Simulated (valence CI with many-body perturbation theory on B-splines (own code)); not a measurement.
## E1 line list for Cm⁶⁴⁺

Computed by relativistic CI+MBPT: four valence electrons over a frozen Dirac-Fock core [Ar] 3d10, a basis of 11 s, 11 p, 10 d, 8 f, 5 g, 2 h functions for each j, with the one-electron correlation potential Σ1 (screened to all orders), the two-electron term Σ2, the three-electron term Σ3, Breit, model QED; selected single and double excitations, second order for the rest, scaled by the run's own slope (own B-spline code, finite nucleus).

No measured spectrum was set against this ion. As an estimate, large intervals hold to a few tenths of a per cent, small ones and those within an open d or f shell to about a per cent. Among the levels kept, up to 560 cm⁻¹ of a level comes from second order outside the variational space, and about a tenth of that is noise between levels of different J, which matters for small intervals.

Lines 201 to 250 of 578 in falling wavelength, among levels below 1622.7 eV, chosen from the strongest by gf and those to the six lowest levels. Wavelengths and rates use the calculated energies. Electric multipoles are in the length gauge, E1 and E2 with the static RPA response of the core. Weak lines are less certain than strong ones. Lines between different terms over intervals too small for the method are left out, as are lines whose strength nearly cancels. Where a level lies close to another of its J and parity, the split of strength between their lines is uncertain. The highest levels of a list are the least certain.

Levels are named by their leading jj configuration (3d3/2^4 stands for four electrons in 3d with j = 3/2), which in mixed levels can hold well under half, so a name can repeat and another be missing. Letters in brackets count levels of one name in rising energy.

```
λ vac (Å)                           Upper                           Lower   A (s⁻¹)  S (a.u.) with core polarisation  S without
    38.35          (4s^2 4d3/2 4f5/2) J=4  (4s 4p1/2 4p3/2 4d5/2) J=4 [c]  1.89e+11                         4.75e-02   4.96e-02
    38.33          (4s^2 4d3/2 4d5/2) J=2          (4s^2 4p3/2 4d3/2) J=2  5.44e+11                         7.56e-02   7.88e-02
    38.26          (4s^2 4p1/2 4f5/2) J=2          (4s^2 4p1/2 4d3/2) J=1  4.81e+11                         6.65e-02   6.93e-02
    38.25  (4s 4p1/2 4d3/2 4d5/2) J=2 [a]  (4s 4p1/2 4p3/2 4d3/2) J=2 [a]  4.52e+11                         6.24e-02   6.52e-02
    38.25          (4s 4p1/2^2 4d5/2) J=3          (4s 4p1/2^2 4p3/2) J=2  8.22e+11                         1.59e-01   1.66e-01
    38.22  (4s 4p1/2 4p3/2 4f5/2) J=2 [c]  (4s 4p1/2 4p3/2 4d3/2) J=1 [d]  4.17e+11                         5.75e-02   5.99e-02
    38.19      (4s 4p1/2 4d5/2^2) J=4 [b]  (4s 4p1/2 4p3/2 4d5/2) J=4 [c]  2.21e+11                         5.46e-02   5.71e-02
    38.16  (4s 4p1/2 4p3/2 4d5/2) J=1 [c]      (4s 4p1/2 4p3/2^2) J=1 [a]  9.36e+11                         7.70e-02   8.04e-02
    38.15  (4s 4p1/2 4d3/2 4d5/2) J=2 [a]  (4s 4p1/2 4p3/2 4d3/2) J=1 [a]  3.33e+11                         4.56e-02   4.76e-02
    38.14              (4s^2 4d5/2^2) J=0          (4s^2 4p3/2 4d5/2) J=1  2.19e+12                         6.01e-02   6.27e-02
    38.12      (4s 4p1/2 4d5/2^2) J=3 [a]  (4s 4p1/2 4p3/2 4d5/2) J=2 [b]  2.15e+11                         4.12e-02   4.29e-02
    38.12  (4s 4p1/2 4p3/2 4d5/2) J=2 [c]      (4s 4p1/2 4p3/2^2) J=2 [b]  1.90e+11                         2.60e-02   2.72e-02
    38.11  (4s 4p1/2 4p3/2 4d5/2) J=4 [b]          (4s 4p1/2 4p3/2^2) J=3  5.92e+11                         1.46e-01   1.52e-01
    38.04          (4s^2 4d3/2 4d5/2) J=1          (4s^2 4p3/2 4d3/2) J=1  5.56e+11                         4.53e-02   4.73e-02
    38.03          (4s^2 4d3/2 4d5/2) J=1          (4s^2 4p3/2 4d3/2) J=0  4.65e+11                         3.78e-02   3.95e-02
    38.02      (4s 4p1/2 4d5/2^2) J=3 [a]  (4s 4p1/2 4p3/2 4d5/2) J=4 [b]  1.19e+11                         2.27e-02   2.37e-02
    38.01  (4s 4p1/2 4p3/2 4d5/2) J=2 [b]          (4s 4p1/2 4p3/2^2) J=3  2.13e+11                         2.89e-02   3.02e-02
    38.00          (4s^2 4p1/2 4d5/2) J=2          (4s^2 4p1/2 4p3/2) J=1  9.80e+11                         1.33e-01   1.39e-01
    38.00          (4s^2 4p3/2 4d5/2) J=1              (4s^2 4p3/2^2) J=0  1.10e+12                         8.95e-02   9.34e-02
    38.00  (4s 4p1/2 4p3/2 4f5/2) J=1 [c]  (4s 4p1/2 4p3/2 4d3/2) J=0 [b]  4.95e+11                         4.02e-02   4.19e-02
    37.99      (4s 4p1/2 4d5/2^2) J=2 [a]  (4s 4p1/2 4p3/2 4d5/2) J=3 [a]  2.02e+11                         2.74e-02   2.86e-02
    37.97          (4s^2 4d3/2 4f5/2) J=2              (4s^2 4d3/2^2) J=2  3.68e+11                         4.98e-02   5.19e-02
    37.97  (4s 4p1/2 4d3/2 4d5/2) J=3 [d]  (4s 4p1/2 4p3/2 4d3/2) J=2 [c]  1.96e+11                         3.72e-02   3.87e-02
    37.94  (4s 4p1/2 4p3/2 4d5/2) J=2 [c]      (4s 4p1/2 4p3/2^2) J=1 [a]  6.12e+11                         8.24e-02   8.60e-02
    37.93  (4s 4p1/2 4d3/2 4d5/2) J=2 [d]  (4s 4p1/2 4p3/2 4d3/2) J=1 [c]  2.61e+11                         3.51e-02   3.66e-02
    37.93  (4s 4p1/2 4p3/2 4d5/2) J=3 [d]      (4s 4p1/2 4p3/2^2) J=2 [b]  1.49e+12                         2.80e-01   2.93e-01
    37.88       (4p1/2^2 4p3/2 4d5/2) J=3           (4p1/2^2 4p3/2^2) J=2  1.47e+12                         2.76e-01   2.88e-01
    37.87  (4s 4p1/2 4p3/2 4d5/2) J=2 [d]      (4s 4p1/2 4p3/2^2) J=1 [b]  1.21e+12                         1.62e-01   1.69e-01
    37.82  (4s 4p1/2 4d3/2 4d5/2) J=1 [a]  (4s 4p1/2 4p3/2 4d3/2) J=1 [a]  5.31e+11                         4.25e-02   4.44e-02
    37.81  (4s 4p1/2 4d3/2 4d5/2) J=1 [a]  (4s 4p1/2 4p3/2 4d3/2) J=0 [a]  4.57e+11                         3.66e-02   3.82e-02
    37.81  (4s 4p1/2 4p3/2 4d5/2) J=1 [b]          (4s 4p1/2 4p3/2^2) J=0  6.15e+11                         4.92e-02   5.14e-02
    37.80  (4s 4p1/2 4p3/2 4f7/2) J=4 [a]  (4s 4p1/2 4p3/2 4d3/2) J=3 [c]  7.48e+10                         1.79e-02   1.87e-02
    37.70  (4s 4p1/2 4p3/2 4d5/2) J=3 [a]      (4s 4p1/2 4p3/2^2) J=2 [a]  9.73e+11                         1.80e-01   1.88e-01
    37.66  (4s 4p1/2 4p3/2 4f5/2) J=1 [b]  (4s 4p1/2 4p3/2 4d3/2) J=1 [c]  2.59e+11                         2.05e-02   2.13e-02
    37.63      (4s 4p1/2 4d5/2^2) J=3 [b]  (4s 4p1/2 4p3/2 4d5/2) J=3 [c]  3.16e+11                         5.82e-02   6.07e-02
    37.61  (4s 4p1/2 4p3/2 4d5/2) J=2 [d]      (4s 4p1/2 4p3/2^2) J=2 [b]  2.16e+11                         2.84e-02   2.97e-02
    37.61      (4s 4p1/2 4d5/2^2) J=3 [a]  (4s 4p1/2 4p3/2 4d5/2) J=3 [b]  5.61e+11                         1.03e-01   1.08e-01
    37.59  (4s 4p1/2 4p3/2 4f7/2) J=2 [a]  (4s 4p1/2 4p3/2 4d3/2) J=1 [d]  2.33e+11                         3.06e-02   3.19e-02
    37.57  (4s 4p1/2 4p3/2 4f5/2) J=3 [b]  (4s 4p1/2 4p3/2 4d3/2) J=2 [c]  5.98e+11                         1.10e-01   1.14e-01
    37.55  (4s 4p1/2 4d3/2 4d5/2) J=2 [d]  (4s 4p1/2 4p3/2 4d3/2) J=1 [b]  3.78e+11                         4.94e-02   5.15e-02
    37.47          (4s^2 4d3/2 4f5/2) J=1              (4s^2 4d3/2^2) J=0  5.61e+11                         4.37e-02   4.56e-02
    37.47  (4s 4p1/2 4p3/2 4f5/2) J=1 [b]  (4s 4p1/2 4p3/2 4d3/2) J=2 [c]  2.82e+11                         2.20e-02   2.30e-02
    37.44  (4s 4p1/2 4p3/2 4d5/2) J=2 [d]      (4s 4p1/2 4p3/2^2) J=1 [a]  4.53e+11                         5.86e-02   6.12e-02
    37.41          (4s^2 4p3/2 4f5/2) J=3          (4s^2 4p3/2 4d3/2) J=2  1.18e+12                         2.14e-01   2.24e-01
    37.36          (4s 4p1/2 4d5/2^2) J=0  (4s 4p1/2 4p3/2 4d5/2) J=1 [a]  7.99e+11                         2.06e-02   2.15e-02
    37.35          (4s^2 4p3/2 4f5/2) J=2          (4s^2 4p3/2 4d3/2) J=1  8.79e+11                         1.13e-01   1.18e-01
    37.34      (4s 4p1/2 4d5/2^2) J=2 [b]  (4s 4p1/2 4p3/2 4d5/2) J=2 [b]  4.92e+11                         6.32e-02   6.59e-02
    37.28  (4s 4p1/2 4p3/2 4f5/2) J=3 [b]  (4s 4p1/2 4p3/2 4d3/2) J=3 [b]  1.22e+11                         2.18e-02   2.27e-02
    37.27  (4s 4p1/2 4p3/2 4f7/2) J=4 [a]  (4s 4p1/2 4p3/2 4d3/2) J=3 [b]  6.05e+11                         1.39e-01   1.45e-01
    37.19          (4s^2 4p3/2 4f5/2) J=1          (4s^2 4p3/2 4d3/2) J=0  3.80e+11                         2.89e-02   3.01e-02
```

Run time: the run behind this took 86 s (wall time) on one thread of AMD EPYC 9R45 (Zen 5). The host was shared with other jobs.
